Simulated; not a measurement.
Reaction (ligand exchange at the Si–C bond): `C[SiH2][CH2][AlH2]` + NH₃ → `C[SiH2]N` + `[CH3][AlH2]`

Computed with an electronic-structure code on PBE0-D4/def2-TZVP structures; ΔE is electronic, products minus reactants. CBS: MP2 limit from def2 TZ/QZ plus the TZ coupled-cluster correction, frozen cores. This one scheme is used for every species. DFT in def2-TZVPP. One conformer a species, not always the lowest.

`C[SiH2][CH2][AlH2]`:

```xyz
13

C    -1.366   -1.288    0.278
Si   -0.559    0.269    0.931
C     0.315    1.195   -0.440
Al    1.955    0.306   -0.993
H    -2.126   -1.044   -0.469
H    -0.633   -1.948   -0.194
H    -1.852   -1.843    1.083
H     0.436   -0.107    1.983
H    -1.584    1.121    1.599
H    -0.385    1.277   -1.279
H     0.549    2.206   -0.090
H     3.365    0.855   -0.511
H     1.885   -0.999   -1.899
```

NH₃:

Z-matrix (Å, degrees):
```
N
H 1 1.013
H 1 1.013 2 107.1
H 1 1.013 2 107.1 3 -114.5
```

`C[SiH2]N`:

Z-matrix (Å, degrees):
```
C
Si 1 1.871
H 1 1.093 2 111.2
H 1 1.094 2 110.5 3 119.8
H 1 1.093 2 111.2 3 -120.4
N 2 1.720 1 116.4 3 60.2
H 2 1.489 1 108.4 3 -179.4
H 2 1.489 1 108.4 3 -60.3
H 6 1.007 2 120.7 1 73.7
H 6 1.007 2 120.7 1 -73.5
```

`[CH3][AlH2]`:

Cartesian coordinates in Å:
```
C -0.080 0.800 -0.393
Al 0.108 -0.929 0.489
H 0.882 1.290 -0.567
H -0.545 0.662 -1.377
H -0.723 1.486 0.163
H 1.424 -1.800 0.294
H -1.066 -1.509 1.391
```

| level | ΔE (kJ/mol) | difference from CCSD(T)/CBS |
| --- | --- | --- |
| PBE-D4 | -27.1 | 5.1 |
| ωB97X-V | -35.1 | -2.9 |
| ωB97M-V | -34.7 | -2.5 |
| B2PLYP | -40.0 | -7.8 |
| PBE | -31.7 | 0.5 |
| PBE0 | -33.1 | -0.9 |
| MP2/def2-TZVPP | -32.5 | -0.3 |
| CCSD/def2-TZVPP | -34.9 | -2.7 |
| CCSD(T)/def2-TZVPP | -32.0 | 0.2 |
| SCS-MP2/def2-QZVPP | -36.5 | -4.3 |
| CCSD(T)/CBS | -32.2 | 0 |

Largest T1 diagnostic among the species: 0.010.

The D4 term adds +7.2 kJ/mol with B3LYP and +4.2 kJ/mol with PBE0; it sums over pairs of atoms, weighted by their polarisabilities, and B3LYP, whose exchange is more repulsive, gets the larger term. In def2-TZVPP, CCSD(T) changes the Hartree–Fock value by +18.1 kJ/mol (the triples alone add +2.8 kJ/mol) and MP2 changes it by +17.6 kJ/mol.

B3LYP here is the variant with VWN-RPA as its local correlation; programs differ in this.

CCSD(T)/CBS has its own doubt, a few kJ/mol and more with outer-core shells, so smaller differences from it don't rank the levels.

Wall-clock times of runs on species here (4 to 13 atoms): PBE-D4/def2-TZVPP single point (4 runs), 1.1 to 2.6 s each on 2 to 4 threads; B97M-V/def2-TZVPP single point (3 runs), 1.2 to 10 s each on 2 threads; wB97M-V/def2-TZVPP single point (4 runs), 1.9 to 11 s each on 2 to 4 threads; PBE0-D4/def2-TZVP relaxation (4 runs), 2.4 to 69 s each on 2 to 4 threads; CCSD(T)/def2-TZVPP single point (4 runs), 1.6 to 67 s each on 2 to 4 threads; CCSD(T)/def2-QZVPP single point (2 runs), 10 s to 6.2 min each on 2 threads. They ran on AMD EPYC 7R13 or Intel Xeon Platinum 8488C (where recorded). Some hosts were shared with other jobs. The program was a development build.
